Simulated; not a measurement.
Input for B(H)3(HNMe2) cation (C₂H₁₀BN), SMILES B.CNC (of its parts, which are bonded in the computed structure), charge +1, multiplicity 2, PBE-D3(BJ)/def2-SVP.

Input:
```yaml
crystal:
  periodic: [false, false, false]
  atoms:
    - {symbol: B, position_ang: [1.16776661, 0.32341737, 0.89995950]}
    - {symbol: H, position_ang: [2.18255919, -0.43300076, 0.66495001]}
    - {symbol: H, position_ang: [2.08456562, 0.59253045, 0.03813724]}
    - {symbol: H, position_ang: [1.14223057, 0.93062198, 1.92308524]}
    - {symbol: C, position_ang: [-0.00452381, -1.14719204, -0.85299913]}
    - {symbol: N, position_ang: [-0.15313511, -0.15959477, 0.26635700]}
    - {symbol: C, position_ang: [-0.99819924, 1.02572535, -0.13661412]}
    - {symbol: H, position_ang: [-0.99816769, -1.45809672, -1.20008947]}
    - {symbol: H, position_ang: [0.53725172, -0.66690929, -1.67847832]}
    - {symbol: H, position_ang: [0.55398551, -2.02174070, -0.49552637]}
    - {symbol: H, position_ang: [-0.66628387, -0.63000727, 1.02500890]}
    - {symbol: H, position_ang: [-1.97681967, 0.66569283, -0.48052938]}
    - {symbol: H, position_ang: [-0.48968252, 1.55865268, -0.95012960]}
    - {symbol: H, position_ang: [-1.12018797, 1.69113350, 0.72695475]}
basis:
  gaussian:
    orbitals: def2-SVP
hamiltonian:
  xc: pbe
  dispersion: d3bj
total_charge: 1
magnetization: {spin_polarized: true, initial_magnetization: 1}
relax: {f_tol: 0.002, max_steps: 200}
```

Program output:

```
WARN dft: RAYON_NUM_THREADS=1 ignored (pool sized by the plan → 1); use --threads N
Functional definition: PBE
integrals: 0.05 GiB planned
1222 factors; their error is unknown
mean field: 0.37 GiB planned
mean field evaluation 1: about -4369.9824 eV, gradient 5.5e1 eV
mean field evaluation 2: about -4336.0754 eV, gradient 9.5e1 eV
mean field evaluation 4: about -4384.8596 eV, gradient 7.0e0 eV
mean field evaluation 8: about -4385.0640 eV, gradient 1.3e-1 eV
mean field evaluation 16: about -4385.0076 eV, gradient 1.3e-4 eV
mean field -4385.00761731 eV, -161.1460576712 hartree, gradient 1.4e-5 eV, S^2 0.752276; 0 other end points of the search recorded, 0 dependent functions left out
the calculation of the forces begins
reference -4385.00765477 eV, -161.1460590477 hartree; 17, 16 occupied and 89, 90 virtual orbitals, 1222 factors
relax step   1: F+E_penalty+E_count = -4385.27077249 eV  Δ(F+E_penalty+E_count) = +0.000e0 eV  max|allowed force component| = 2.477e-1 eV/Å  Δτ_max = 0.0000 Å  (30 SCF iters, accepted)
these checks for a lower state are left out or cut short: starts, cluster_reference, orbital_swaps, neighbouring_geometries, increment
integrals: 0.05 GiB planned
1222 factors; their error is unknown
mean field: 0.37 GiB planned
mean field -4385.01821170 eV, -161.1464470079 hartree, gradient 1.8e-5 eV, S^2 0.752297; 0 other end points of the search recorded, 0 dependent functions left out
the calculation of the forces begins
reference -4385.01824927 eV, -161.1464483884 hartree; 17, 16 occupied and 89, 90 virtual orbitals, 1222 factors
relax step   2: F+E_penalty+E_count = -4385.28096348 eV  Δ(F+E_penalty+E_count) = -1.019e-2 eV  max|allowed force component| = 8.058e-2 eV/Å  Δτ_max = 0.0125 Å  (32 SCF iters, accepted)
these checks for a lower state are left out or cut short: starts, cluster_reference, orbital_swaps, neighbouring_geometries, increment
integrals: 0.05 GiB planned
1222 factors; their error is unknown
mean field: 0.37 GiB planned
mean field evaluation 32: about -4385.0193 eV, gradient 1.3e-5 eV
mean field -4385.01928863 eV, -161.1464865844 hartree, gradient 1.3e-5 eV, S^2 0.752307; 0 other end points of the search recorded, 0 dependent functions left out
the calculation of the forces begins
reference -4385.01932624 eV, -161.1464879664 hartree; 17, 16 occupied and 89, 90 virtual orbitals, 1222 factors
relax step   3: F+E_penalty+E_count = -4385.28194172 eV  Δ(F+E_penalty+E_count) = -9.782e-4 eV  max|allowed force component| = 8.874e-3 eV/Å  Δτ_max = 0.0066 Å  (26 SCF iters, accepted)
these checks for a lower state are left out or cut short: starts, cluster_reference, orbital_swaps, neighbouring_geometries, increment
integrals: 0.05 GiB planned
1222 factors; their error is unknown
mean field: 0.37 GiB planned
mean field -4385.01928743 eV, -161.1464865403 hartree, gradient 1.2e-5 eV, S^2 0.752307; 0 other end points of the search recorded, 0 dependent functions left out
the calculation of the forces begins
reference -4385.01932504 eV, -161.1464879222 hartree; 17, 16 occupied and 89, 90 virtual orbitals, 1222 factors
relax step   4: F+E_penalty+E_count = -4385.28195755 eV  Δ(F+E_penalty+E_count) = -1.583e-5 eV  max|allowed force component| = 3.913e-3 eV/Å  Δτ_max = 0.0022 Å  (25 SCF iters, accepted)
these checks for a lower state are left out or cut short: starts, cluster_reference, orbital_swaps, neighbouring_geometries, increment
integrals: 0.05 GiB planned
1222 factors; their error is unknown
mean field: 0.37 GiB planned
mean field -4385.01928040 eV, -161.1464862820 hartree, gradient 2.6e-5 eV, S^2 0.752308; 0 other end points of the search recorded, 0 dependent functions left out
the calculation of the forces begins
reference -4385.01931801 eV, -161.1464876639 hartree; 17, 16 occupied and 89, 90 virtual orbitals, 1222 factors
relax step   5: F+E_penalty+E_count = -4385.28197988 eV  Δ(F+E_penalty+E_count) = -2.233e-5 eV  max|allowed force component| = 3.976e-3 eV/Å  Δτ_max = 0.0058 Å  (25 SCF iters, accepted)
these checks for a lower state are left out or cut short: starts, cluster_reference, orbital_swaps, neighbouring_geometries, increment
integrals: 0.05 GiB planned
1222 factors; their error is unknown
mean field: 0.37 GiB planned
mean field -4385.01928866 eV, -161.1464865854 hartree, gradient 1.1e-5 eV, S^2 0.752307; 0 other end points of the search recorded, 0 dependent functions left out
the calculation of the forces begins
reference -4385.01932627 eV, -161.1464879674 hartree; 17, 16 occupied and 89, 90 virtual orbitals, 1222 factors
relax step   6: F+E_penalty+E_count = -4385.28200337 eV  Δ(F+E_penalty+E_count) = -2.350e-5 eV  max|allowed force component| = 5.353e-3 eV/Å  Δτ_max = 0.0097 Å  (26 SCF iters, accepted)
these checks for a lower state are left out or cut short: starts, cluster_reference, orbital_swaps, neighbouring_geometries, increment
integrals: 0.05 GiB planned
1222 factors; their error is unknown
mean field: 0.37 GiB planned
mean field -4385.01929751 eV, -161.1464869107 hartree, gradient 2.6e-5 eV, S^2 0.752306; 0 other end points of the search recorded, 0 dependent functions left out
the calculation of the forces begins
reference -4385.01933512 eV, -161.1464882930 hartree; 17, 16 occupied and 89, 90 virtual orbitals, 1222 factors
relax step   7: F+E_penalty+E_count = -4385.28201712 eV  Δ(F+E_penalty+E_count) = -1.375e-5 eV  max|allowed force component| = 4.162e-3 eV/Å  Δτ_max = 0.0093 Å  (25 SCF iters, accepted)
these checks for a lower state are left out or cut short: starts, cluster_reference, orbital_swaps, neighbouring_geometries, increment
integrals: 0.05 GiB planned
1222 factors; their error is unknown
mean field: 0.37 GiB planned
mean field -4385.01931289 eV, -161.1464874759 hartree, gradient 1.1e-5 eV, S^2 0.752306; 0 other end points of the search recorded, 0 dependent functions left out
the calculation of the forces begins
reference -4385.01935050 eV, -161.1464888582 hartree; 17, 16 occupied and 89, 90 virtual orbitals, 1222 factors
relax step   8: F+E_penalty+E_count = -4385.28201775 eV  Δ(F+E_penalty+E_count) = -6.332e-7 eV  max|allowed force component| = 2.322e-3 eV/Å  Δτ_max = 0.0037 Å  (26 SCF iters, accepted)
these checks for a lower state are left out or cut short: starts, cluster_reference, orbital_swaps, neighbouring_geometries, increment
integrals: 0.05 GiB planned
1222 factors; their error is unknown
mean field: 0.37 GiB planned
mean field evaluation 64: about -4385.0193 eV, gradient 2.4e-2 eV
mean field -4385.01931577 eV, -161.1464875818 hartree, gradient 6.9e-5 eV, S^2 0.752306; 0 other end points of the search recorded, 0 dependent functions left out
the calculation of the forces begins
reference -4385.01935339 eV, -161.1464889641 hartree; 17, 16 occupied and 89, 90 virtual orbitals, 1222 factors
relax step   9: F+E_penalty+E_count = -4385.28201974 eV  Δ(F+E_penalty+E_count) = -1.992e-6 eV  max|allowed force component| = 5.203e-4 eV/Å  Δτ_max = 0.0017 Å  (22 SCF iters, accepted)
integrals: 0.05 GiB planned
1222 factors; their error is unknown
mean field: 0.37 GiB planned
mean field -4385.01931577 eV, -161.1464875818 hartree, gradient 6.9e-5 eV, S^2 0.752306; 1 other end points of the search recorded, 0 dependent functions left out
the calculation of the forces begins
reference -4385.01935339 eV, -161.1464889641 hartree; 17, 16 occupied and 89, 90 virtual orbitals, 1222 factors
Total energy: -4385.28205736 eV, -161.1561431569 hartree
Atom 0 at     1.163094     0.323413     0.907427 Å, force    -0.000307     0.000371     0.000283 eV/Å
Atom 1 at     2.194392    -0.410957     0.633727 Å, force     0.000002    -0.000057    -0.000029 eV/Å
Atom 2 at     2.081414     0.609278     0.040534 Å, force     0.000261    -0.000026    -0.000157 eV/Å
Atom 3 at     1.149415     0.910977     1.953322 Å, force     0.000087    -0.000044     0.000021 eV/Å
Atom 4 at    -0.005626    -1.154187    -0.850703 Å, force    -0.000377     0.000383    -0.000355 eV/Å
Atom 5 at    -0.158159    -0.162233     0.266354 Å, force     0.000054    -0.000146     0.000386 eV/Å
Atom 6 at    -0.996468     1.028554    -0.139647 Å, force     0.000186    -0.000169    -0.000520 eV/Å
Atom 7 at    -1.004434    -1.468398    -1.205332 Å, force     0.000052    -0.000086    -0.000136 eV/Å
Atom 8 at     0.543476    -0.674212    -1.682087 Å, force    -0.000048    -0.000071     0.000041 eV/Å
Atom 9 at     0.554409    -2.034968    -0.486562 Å, force    -0.000080     0.000256     0.000203 eV/Å
Atom 10 at    -0.678188    -0.633497     1.030634 Å, force    -0.000045    -0.000110     0.000076 eV/Å
Atom 11 at    -1.985461     0.673771    -0.485798 Å, force     0.000092    -0.000190     0.000075 eV/Å
Atom 12 at    -0.481385     1.561233    -0.959842 Å, force    -0.000045     0.000039    -0.000041 eV/Å
Atom 13 at    -1.115120     1.702459     0.728060 Å, force     0.000167    -0.000149     0.000154 eV/Å
Dipole moment:     0.113199    -0.145046     0.009915 e Å
```

The calculation finished and met its thresholds.
